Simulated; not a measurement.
Results of a calculation; reference values are marked as such.
Charge is removed step by step from the 5s down level of the mendelevium ion Md2+, starting from [Kr] 4d10 4f14 5s(up 1, down 1) 5p6 5d10 5f13 6s2 6p6. Code: a radial shooting solver on a logarithmic mesh with Libxc functionals. Model: scalar-relativistic Kohn-Sham, BLYP, spin-polarised, spherical densities, finite nucleus; open shells are filled with parallel spins first (spin-orbit coupling, left out, can overturn this in heavy ions); Fermi nuclear charge, rms radius 5.89 fm (estimated from 0.836 A^(1/3) + 0.57 fm).

| removed (e) | E - E(0) (eV) | eigenvalue (eV) | E minus straight line (eV) |
|---|---|---|---|
| 0 | 0.000 | -468.26 | 0.000 |
| 0.1 | 46.849 | -470.23 | -0.923 |
| 0.2 | 93.897 | -472.22 | -1.647 |
| 0.3 | 141.15 | -474.25 | -2.171 |
| 0.4 | 188.60 | -476.30 | -2.491 |
| 0.5 | 236.26 | -478.37 | -2.604 |
| 0.6 | 284.12 | -480.47 | -2.509 |
| 0.7 | 332.20 | -482.59 | -2.204 |
| 0.8 | 380.49 | -484.73 | -1.685 |
| 0.9 | 429.00 | -486.89 | -0.951 |
| 1 | 477.72 | -489.07 | 0.000 |

Removing the whole electron costs 477.72 eV by Delta-SCF, against 468.26 eV from minus the eigenvalue at the starting occupation. Slater's transition state (half an electron removed) gives 478.37 eV. Integrating minus the eigenvalue over the occupation (Janak's theorem) gives 478.47 eV. In this scalar-relativistic scheme the density is built from large components alone, so the theorem holds only approximately. The mean slope of the eigenvalue, de/dn, is 20.8 eV per electron.

Time and hardware: 11 timed runs behind this took 0.29 to 0.47 s of wall time each (median 0.41 s), on one thread (processor not recorded).
